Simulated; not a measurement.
Values are calculated unless marked as measured or tabulated.
Correlation energies from several functionals, in hartree. Species: Hs+ [Rn] 5f14 6d5 7s2; I2+ [Kr] 4d10 5s2 5p3. Level of theory: non-relativistic Kohn-Sham, LDA (Slater exchange, Perdew-Wang correlation), spin-polarised, spherical densities, point nucleus (a radial shooting solver on a logarithmic mesh with Libxc functionals). Every spin shell is full or empty, so the densities are truly spherical. Functionals are evaluated on that one density, not self-consistently.

functional      Hs+      I2+
PW92        -11.620  -4.9534
VWN5        -11.665  -4.9754
PZ          -11.631  -4.9501
Wigner      -5.7303  -2.6711
Chachiyo    -11.502  -4.8884
PBE         -7.0224  -2.7611
PBEsol      -7.8105  -3.1248
P86         -7.8567  -3.1319
PW91        -7.5081  -2.9865
OP (B88)    -5.8529  -2.5268
TPSS        -7.0165  -2.7615
revTPSS     -7.0656  -2.7934
B95         -8.7979  -3.3837
Tao-Mo      -6.8988  -2.6691

Of two timed runs behind this, the shorter took 0.15 s of wall time and the longer 0.24 s, on one thread (processor not recorded).
